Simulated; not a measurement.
A made-up structure of CHBOS, closed shell:

S1  (-2.155, -0.655, 0.162)
C2  (-0.652, -0.177, 0.045)
B3  (0.678, 0.460, -0.097)
O4  (0.586, -0.876, 0.146)
H5  (1.249, -1.519, 0.441)
(Å)

It is relaxed with PBE-D4/def2-SVP and then PBE0-D4/def2-TZVP. Atoms count as bonded within 1.22 times the sum of their covalent radii (H–H: 0.88 Å). The end point is not checked to be a true minimum.

Problem. Does its bonding change? (Judge from chemistry; the calculation decides.)

Solution. Computed: Yes. Formed: none; broken: C2–O4.

Where it ends: The first stage lowers the energy by 4.08 eV in 14 steps. It ends as CHBOS ([OH][B][C][S]):
```json
{"atom": "S1", "x (Å)": "-2.6729", "y (Å)": "0.1606", "z (Å)": "0.1456"}
{"atom": "C2", "x (Å)": "-1.1611", "y (Å)": "-0.2446", "z (Å)": "0.0328"}
{"atom": "B3", "x (Å)": "0.1710", "y (Å)": "-0.6085", "z (Å)": "0.0310"}
{"atom": "O4", "x (Å)": "1.4327", "y (Å)": "-0.9404", "z (Å)": "-0.1551"}
{"atom": "H5", "x (Å)": "1.9365", "y (Å)": "-1.1341", "z (Å)": "0.6431"}
```

Labels in which every atom is bracketed show which atoms are joined, not bond orders.

For scale, one of the runs: PBE0-D4/def2-TZVP relaxation, 136 basis functions, launched by `dft run in.yaml --threads 2 --pin off --events-out ev --progress --plain --max-ram 4352MiB`. The run took about 29 s on 2 CPU threads of an Arm Neoverse V1 (shared host).
